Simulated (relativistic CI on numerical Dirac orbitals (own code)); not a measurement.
# Electric-dipole transitions in Fl102+

Calculated at this level of theory: Dirac-Coulomb-Breit CI, separate exchange-only KLI orbitals for each configuration, QED by a radiative potential, unscaled Slater integrals (own radial code, finite nucleus).

Configurations in the expansion (outside the closed core [Ne]): 3s2, 3s.3p, 3p2, 3s.3d, 3d2, 3p.3d, 3p.4s, 3s.4s, 3d.4s, 3s.4p, 3s.4d, 3s.4f, 3s.5s, 3s.5p, 4s2, 3s.5d. Levels of other configurations are missing.

```tsv
λ vac (Å)	Lower	Upper	A (s⁻¹)	log gf	S velocity/length
1.5144	3s.3p 3P°_2 [5]	3s.4d 3D_3 [46]	7.82e+14	0.27	0.99
1.5257	3s.3p 1P°_1 [6]	3s.4d 1D_2 [47]	6.99e+14	0.09	0.99
1.5632	3p2 1D_2 [7]	3s.4f 3F°_3 [49]	5.24e+14	0.13	0.99
1.5720	3s.3d 3D_1 [9]	3s.4f 3F°_2 [48]	1.44e+15	0.43	0.99
1.5789	3s.3d 3D_2 [10]	3s.4f 3F°_3 [49]	1.10e+15	0.46	0.99
1.6756	3s.3d 3D_3 [13]	3s.4f 3F°_4 [50]	1.61e+15	0.79	0.99
1.6803	3s.3d 1D_2 [14]	3s.4f 1F°_3 [51]	1.54e+15	0.66	0.99
1.9717	3s.3p 3P°_2 [5]	3s.4s 3S_1 [36]	4.63e+14	-0.09	0.99
3.2909	3p.3d 3F°_2 [11]	3d2 3F_2 [23]	1.44e+14	0.07	1.01
3.2932	3s.3p 3P°_1 [3]	3s.3d 3D_2 [10]	3.08e+14	0.40	1.01
3.3009	3s.3p 3P°_0 [2]	3s.3d 3D_1 [9]	1.19e+14	-0.23	1.02
3.3124	3p2 1D_2 [7]	3p.3d 3D°_2 [19]	1.54e+14	0.10	1.01
3.3133	3s.3p 3P°_2 [5]	3p2 3P_2 [17]	1.85e+14	0.18	1.00
3.3162	3p2 3P_0 [4]	3p.3d 3D°_1 [12]	1.89e+14	-0.03	1.03
3.3176	3p.3d 3F°_3 [16]	3d2 1G_4 [31]	1.36e+14	0.30	1.06
3.3318	3s2 1S_0 [1]	3s.3p 1P°_1 [6]	2.47e+14	0.09	1.00
3.3552	3p.3d 3D°_1 [12]	3d2 3F_2 [23]	1.37e+14	0.06	1.04
3.3647	3s.3d 3D_3 [13]	3p.3d 3F°_4 [25]	1.77e+14	0.43	1.00
3.3695	3s.3d 3D_2 [10]	3p.3d 3F°_3 [20]	3.07e+14	0.56	1.02
3.3710	3s.3p 1P°_1 [6]	3p2 3P_2 [17]	1.81e+14	0.19	1.00
```

Terms are leading LS components. Brackets give the number of a level in order of energy, since labels repeat. The list gives strong lines, with weight on those to low levels. Levels whose partners in the same complex of configurations lie outside the list can be far off, and so can their lines. Rates are taken at the computed energies, electric ones in the length gauge. A velocity-to-length ratio far from 1 marks an uncertain rate.

At this charge energies of transitions that change n are usually good to better than 1 %, and those within a shell (Δn = 0) to a few per cent.

LS names give the leading component of a level, which can be under half, so a name can repeat, a term be missing and a line seem to break the LS rules.

Time and hardware: the run behind this took 1.3 s of wall time on one thread (processor not recorded).
